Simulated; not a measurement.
Reactions of CH₄BNO (`BC(N)=O`).

Calculated with an electronic-structure code (gas phase, PBE0-D4/def2-TZVP geometries, no zero-point term in ΔE). CBS: MP2 limit from def2 TZ/QZ plus the TZ coupled-cluster correction, frozen cores. This one scheme is used for every species, atoms too. No spin–orbit coupling; open shells (•) take unrestricted orbitals. Spin–orbit coupling would lower the free atoms: a little for B, C, O. Each species was taken in one conformer, which may not be the lowest. Close contacts that the SMILES don't draw, and that count in the energies: O···B 1.68 Å in `BC(N)=O`.

(1) Order these by ΔE at CCSD(T)/CBS, lowest first. (Best estimate.)
A. `BC(N)=O` → `OC1BN1`
B. `BC(N)=O` → `N=CBO`
C. `BC(N)=O` → B• + C• + 4 H• + N• + O•
D. `BC(N)=O` → `BOC=N`
E. `BC(N)=O` → `NB1CO1`
F. `BC(N)=O` + `N[SiH2]F` → `B[SiH2]F` + `NC(N)=O`
G. `BC(N)=O` → `B1NCO1`

Largest T1 diagnostic: 0.016, for `BC(N)=O`.

Answers

(1) E (-33.9 kcal/mol), G (-31.7 kcal/mol), B (-26.5 kcal/mol), D (-13.3 kcal/mol), A (+12.6 kcal/mol), F (+25.9 kcal/mol), C (+737.7 kcal/mol).

Wall-clock times of runs on species here (7 to 8 atoms): PBE0-D4/def2-TZVP relaxation (9 runs), 6.5 to 23 s each; PBE0-D4/def2-TZVP vibrational analysis (9 runs), 31 to 78 s each. They ran on 2 to 4 threads of various AMD EPYC, Arm Neoverse and Intel Xeon processors (where recorded). Some hosts were shared, and the program was a development build.
